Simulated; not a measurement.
The numbers below are computed, except where a source is named.
Species: the hassium ion Hs2+. Configuration: [Rn] 5f14 6d5 7s1.

Level of theory: Dirac Kohn-Sham, SOGGA, spin-unpolarised, spherical densities, finite nucleus; open shells are shared between the two j in proportion to 2j + 1; Fermi nuclear charge, rms radius 5.97 fm (estimated from 0.836 A^(1/3) + 0.57 fm) (a radial shooting solver on a logarithmic mesh with Libxc functionals).

Energy parts (eV):
| part | energy |
|---|---|
| total | -1165995.70 |
| kinetic | 1600551.28 |
| electron-nucleus | -3168384.12 |
| Hartree | 419291.97 |
| exchange-correlation | -17454.83 |

Orbitals (lengths in bohr, moments of r in powers of bohr; <r^-3> diverges for s and p1/2):
orbital  occ.  eigenvalue (eV)  <r^-3>       <r^4>  small-component weight
1s1/2       2        -173439.2       -   7.880e-08                1.87e-01
2s1/2       2        -34631.15       -   9.700e-06                4.58e-02
2p1/2       2        -33685.54       -   5.160e-06                4.64e-02
2p3/2       4        -24858.15   64330  0.00001386                3.59e-02
3s1/2       2        -9189.426       -   0.0003473                1.61e-02
3p1/2       2        -8731.707       -   0.0002826                1.61e-02
3p3/2       4        -6615.666   17170   0.0005763                1.30e-02
3d3/2       4        -5896.166    3104   0.0003496                1.29e-02
3d5/2       6        -5517.958    2132   0.0004209                1.22e-02
4s1/2       2        -2576.627       -    0.006587                6.19e-03
4p1/2       2        -2355.635       -    0.006398                6.11e-03
4p3/2       4        -1761.805    4941     0.01187                4.91e-03
4d3/2       4        -1416.009   867.6     0.01141                4.69e-03
4d5/2       6        -1316.421   575.5     0.01330                4.43e-03
4f5/2       6        -861.4013   154.5     0.01129                4.08e-03
4f7/2       8        -832.5673   140.9     0.01213                3.97e-03
5s1/2       2        -652.4593       -     0.09903                2.28e-03
5p1/2       2        -555.9583       -      0.1099                2.18e-03
5p3/2       4        -391.1300    1362      0.2051                1.70e-03
5d3/2       4        -250.2639   212.4      0.2853                1.46e-03
5d5/2       6        -226.4774   137.7      0.3378                1.36e-03
5f5/2       6         -64.0789   25.08      0.9624                9.13e-04
5f7/2       8         -59.5827   22.35       1.078                8.73e-04
6s1/2       2        -123.0557       -       1.964                6.24e-04
6p1/2       2         -90.5604       -       2.777                5.33e-04
6p3/2       4         -59.8672   235.5       6.239                3.59e-04
6d3/2       2         -24.3633   21.18       23.91                1.91e-04
6d5/2       3         -22.0838   12.88       30.74                1.68e-04
7s1/2       1         -23.7188       -       69.82                1.06e-04
7p1/2       0         -16.7684       -       136.5                7.59e-05
7p3/2       0         -13.0854   29.33       285.2                5.35e-05

The highest occupied level is 6d5/2 at -22.084 eV. The density falls to 0.001 e/bohr^3 at r = 3.99 bohr.

Run on one thread of a shared host, so times are rough (Arm Neoverse N1): 0.3 s of CPU time, 0.3 s wall, 15 iterations on 2338 mesh points.
